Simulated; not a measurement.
Program: an electronic-structure code.

input.yaml

```yaml
crystal:
  periodic: [false, false, false]
  atoms:
    - { symbol: Ta, position_ang: [-0.134478, -0.281078, 0.103192] }
    - { symbol: F, position_ang: [1.735364, -0.359327, 0.305845] }
    - { symbol: Cl, position_ang: [-0.384733, -0.637652, 2.412073] }
    - { symbol: Cl, position_ang: [0.159038, -0.254232, -2.227567] }
    - { symbol: Cl, position_ang: [-1.37512, 1.676165, 0.119521] }
    - { symbol: "N", position_ang: [-1.181853, -1.917164, -0.157035] }
    - { symbol: H, position_ang: [-1.571911, -2.465482, 0.605558] }
    - { symbol: H, position_ang: [-1.363235, -2.337947, -1.065172] }
    - { symbol: H, position_ang: [1.57953, 2.763061, 0.920162] }
    - { symbol: H, position_ang: [2.152498, 2.262757, 0.939122] }
basis:
  gaussian: { orbitals: def2-SVP }
hamiltonian:
  xc: b3lyp
  dispersion: d4
neb:
  order_check: false
  images: 9
  f_tol: 0.05
  max_iterations: 8
  max_displacement: 0.5
  optimiser: fire
  final_atoms:
    - { symbol: H, position_ang: [2.03840018, 0.2159883, 0.67278978] }
    - { symbol: H, position_ang: [0.97956054, 1.39254543, 0.53194703] }
    - { symbol: H, position_ang: [-1.52554896, -1.95711905, -0.2591058] }
    - { symbol: H, position_ang: [0.10850529, -2.23005738, 0.07021804] }
    - { symbol: "N", position_ang: [-0.6252639, -1.53139742, -0.03528738] }
    - { symbol: Cl, position_ang: [-2.4891884, 1.38551914, -0.2191114] }
    - { symbol: Cl, position_ang: [0.37365649, 0.90588942, -2.00158872] }
    - { symbol: Cl, position_ang: [-0.59885536, 0.56718617, 2.49464213] }
    - { symbol: F, position_ang: [1.79644615, -0.69437597, 0.55196383] }
    - { symbol: Ta, position_ang: [-0.44261202, 0.39492236, 0.14923149] }
  initial_path: idpp
```

Run as:

```bash
$ dft run input.yaml --threads 4 --pin off --max-ram 5120MiB --backend cpu --events-out ev --progress --plain --runs-dir out
```

Q: What happens when this is run?

A: The input was rejected before any iteration.

```
Error: 10 input errors — fix all and re-run
  1. invalid value for `neb.final_atoms`: atom 0 is H but atom 0 of crystal.atoms is Ta — the final endpoint must list the same atoms in the same order
  2. invalid value for `neb.final_atoms`: atom 1 is H but atom 1 of crystal.atoms is F — the final endpoint must list the same atoms in the same order
  3. invalid value for `neb.final_atoms`: atom 2 is H but atom 2 of crystal.atoms is Cl — the final endpoint must list the same atoms in the same order
  4. invalid value for `neb.final_atoms`: atom 3 is H but atom 3 of crystal.atoms is Cl — the final endpoint must list the same atoms in the same order
  5. invalid value for `neb.final_atoms`: atom 4 is N but atom 4 of crystal.atoms is Cl — the final endpoint must list the same atoms in the same order
  6. invalid value for `neb.final_atoms`: atom 5 is Cl but atom 5 of crystal.atoms is N — the final endpoint must list the same atoms in the same order
  7. invalid value for `neb.final_atoms`: atom 6 is Cl but atom 6 of crystal.atoms is H — the final endpoint must list the same atoms in the same order
  8. invalid value for `neb.final_atoms`: atom 7 is Cl but atom 7 of crystal.atoms is H — the final endpoint must list the same atoms in the same order
  9. invalid value for `neb.final_atoms`: atom 8 is F but atom 8 of crystal.atoms is H — the final endpoint must list the same atoms in the same order
 10. invalid value for `neb.final_atoms`: atom 9 is Ta but atom 9 of crystal.atoms is H — the final endpoint must list the same atoms in the same order
```

The B3LYP-D4/def2-SVP path search behind this (10 atoms in its input) lasted 0.03 s of wall time on 4 threads of Intel Xeon Platinum 8488C (Sapphire Rapids). The host was shared, and the program was a development build.
